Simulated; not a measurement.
Spin polarisation of the 4d9 shell in the silver ion Ag2+. Start: [Kr] 4d(up 4.5, down 4.5); electrons of 4d are moved from spin down to spin up, other shells keep equal spins. Method: scalar-relativistic Kohn-Sham, PBE, spin-polarised, spherical densities, point nucleus; computed with a radial shooting solver on a logarithmic mesh with Libxc functionals. Estimate the energy gained and the exchange splitting at a moment of 1 Bohr magnetons.

Answer. At moment 1 the spin-polarisation energy is -0.184 eV and the 4d exchange splitting 0.735 eV, that is 0.735 eV per Bohr magneton; E = -I m^2/4 would give I = 0.735 eV.

Two timed runs behind this took 0.21 s of wall time each, on one thread (processor not recorded).
